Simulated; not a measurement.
Results of a calculation; reference values are marked as such.
Ga II, 30 electrons, occupied as [Ar] 3d10 4s1 4f1 (not the ground configuration). Level of theory: Dirac Kohn-Sham, BLYP, spin-unpolarised, spherical densities, finite nucleus; open shells fill j = l - 1/2 first; Fermi nuclear charge, rms radius 3.9973 fm (a radial shooting solver on a logarithmic mesh with Libxc functionals).

Unscreened Slater integrals over Kohn-Sham orbitals (hartree). Large and small components are both included.

\begin{tabular}{lr}
integral & value \\ \hline
F0(4f5/2,4f5/2) & 0.10266 \\
F2(4f5/2,4f5/2) & 0.058056 \\
F4(4f5/2,4f5/2) & 0.039044 \\
F0(4f5/2,4s1/2) & 0.12732 \\
G3(4f5/2,4s1/2) & 0.0022158 \\
F0(4f5/2,3d5/2) & 0.12751 \\
F2(4f5/2,3d5/2) & 0.0026953 \\
F4(4f5/2,3d5/2) & 0.00029768 \\
G1(4f5/2,3d5/2) & 0.00015705 \\
G3(4f5/2,3d5/2) & 8.7540e-05 \\
G5(4f5/2,3d5/2) & 5.9379e-05 \\
F0(4f5/2,3d3/2) & 0.12751 \\
F2(4f5/2,3d3/2) & 0.0026563 \\
G1(4f5/2,3d3/2) & 0.00015162 \\
G3(4f5/2,3d3/2) & 8.4498e-05 \\
F0(4s1/2,4s1/2) & 0.43353 \\
F0(4s1/2,3d5/2) & 0.54801 \\
G2(4s1/2,3d5/2) & 0.060257 \\
F0(4s1/2,3d3/2) & 0.54846 \\
G2(4s1/2,3d3/2) & 0.059381 \\
F0(3d5/2,3d5/2) & 1.1614 \\
F2(3d5/2,3d5/2) & 0.53435 \\
F4(3d5/2,3d5/2) & 0.33185 \\
F0(3d5/2,3d3/2) & 1.1655 \\
F2(3d5/2,3d3/2) & 0.53626 \\
G2(3d5/2,3d3/2) & 0.53556 \\
G4(3d5/2,3d3/2) & 0.33264 \\
F0(3d3/2,3d3/2) & 1.1697 \\
F2(3d3/2,3d3/2) & 0.53821 \\
\end{tabular}

Run time: the calculation behind this took 0.16 s (wall time) on one thread (processor not recorded).
